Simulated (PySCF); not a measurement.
Isomers of CH12N2Si4, mass 164.008 u with the commonest isotopes. Theory: PBE0/pcSseg-1 in PySCF (dipole) on a GFN2-xTB geometry, gas phase. One conformer each, none proved a minimum here; rigid rotors.

**Question.** Order these by radius of gyration √(Σ m r²/M), largest first.
A. `[NH2:1][Si@@H:2]1[CH2:3][Si@@:4]([NH2:5])([SiH3:6])[SiH2:7]1` with H–N1–Si2–C3 -58° and 167°, C3–Si4–N5–H 78° and -58°, N1–Si2–C3–Si4 -101°, Si2–C3–Si4–N5 100°, C3–Si4–Si7–Si2 7°, N1–Si2–Si7–Si4 100°
B. `C[Si@@H]1N[SiH2][SiH2]N1[SiH3]`
C. `[CH3:1][Si@@:2]1([NH2:3])[SiH2:4][SiH2:5][Si@H:6]1[NH2:7]` with C1–Si2–N3–H -43° and 177°, Si5–Si6–N7–H 42° and 179°
D. `[SiH3:1][NH:2][Si@@H:3]1[CH2:4][SiH2:5][N:6]1[SiH3:7]` with Si1–N2–Si3–C4 169°
E. `[SiH3:1][N:2]([SiH3:3])[Si@H:4]1[CH2:5][SiH2:6][NH:7]1` with Si1–N2–Si4–C5 -114°

**Answer.** A (2.306 Å), D (2.252 Å), E (2.228 Å), C (2.190 Å), B (2.131 Å).

**Question.** Order these by rotational constant B, largest first.
A. `[SiH3:1][NH:2][Si@@H:3]1[CH2:4][SiH2:5][N:6]1[SiH3:7]` with Si1–N2–Si3–C4 169°
B. `[SiH3:1][N:2]([SiH3:3])[Si@H:4]1[CH2:5][SiH2:6][NH:7]1` with Si1–N2–Si4–C5 -114°
C. `[NH2:1][Si@@H:2]1[CH2:3][Si@@:4]([NH2:5])([SiH3:6])[SiH2:7]1` with H–N1–Si2–C3 -58° and 167°, C3–Si4–N5–H 78° and -58°, N1–Si2–C3–Si4 -101°, Si2–C3–Si4–N5 100°, C3–Si4–Si7–Si2 7°, N1–Si2–Si7–Si4 100°
D. `[CH3:1][Si@@:2]1([NH2:3])[SiH2:4][SiH2:5][Si@H:6]1[NH2:7]` with C1–Si2–N3–H -43° and 177°, Si5–Si6–N7–H 42° and 179°
E. `C[Si@@H]1N[SiH2][SiH2]N1[SiH3]`

**Answer.** E (1086 MHz), D (1031 MHz), A (894.0 MHz), B (823.0 MHz), C (684.5 MHz).

**Question.** Order these by dipole moment, largest first.
A. `[SiH3:1][NH:2][Si@@H:3]1[CH2:4][SiH2:5][N:6]1[SiH3:7]` with Si1–N2–Si3–C4 169°
B. `[Si@@H]1(C)N[SiH2][SiH2]N1[SiH3]`
C. `[SiH3:1][N:2]([SiH3:3])[Si@H:4]1[CH2:5][SiH2:6][NH:7]1` with Si1–N2–Si4–C5 -114°
D. `[CH3:1][Si@@:2]1([NH2:3])[SiH2:4][SiH2:5][Si@H:6]1[NH2:7]` with C1–Si2–N3–H -43° and 177°, Si5–Si6–N7–H 42° and 179°

**Answer.** D (2.51 D), A (1.34 D), B (1.01 D), C (0.29 D).

| SMILES | point group | Ia (u·Å²) | Ib (u·Å²) | Ic (u·Å²) | κ | μa (D) | μb (D) | μc (D) |
| --- | --- | --- | --- | --- | --- | --- | --- | --- |
| [SiH3]N[Si@@H]1C[SiH2]N1[SiH3] | C1 | 301.87 | 565.30 | 795.76 | -0.50 | 0.05 | 1.07 | 0.80 |
| C[Si@@H]1N[SiH2][SiH2]N1[SiH3] | C1 | 309.89 | 465.36 | 715.01 | -0.18 | 0.47 | 0.82 | 0.36 |
| [SiH3]N([SiH3])[Si@H]1C[SiH2]N1 | C1 | 250.25 | 614.10 | 763.72 | -0.76 | 0.16 | 0.17 | 0.17 |
| C[Si@@]1(N)[SiH2][SiH2][Si@H]1N | C1 | 386.71 | 490.04 | 696.21 | 0.05 | 1.44 | 2.05 | 0.03 |
| N[Si@@H]1C[Si@@](N)([SiH3])[SiH2]1 | C1 | 250.38 | 738.35 | 755.24 | -0.98 | 1.75 | 1.65 | 0.82 |

Time and hardware: 5 timed runs behind this (PBE0/pcSseg-1 NMR shielding; inputs of 19 atoms) took 38 s to 2 min of wall time each (median 70 s), on one thread of various Arm Neoverse and Intel Xeon processors. The hosts were shared with other jobs.
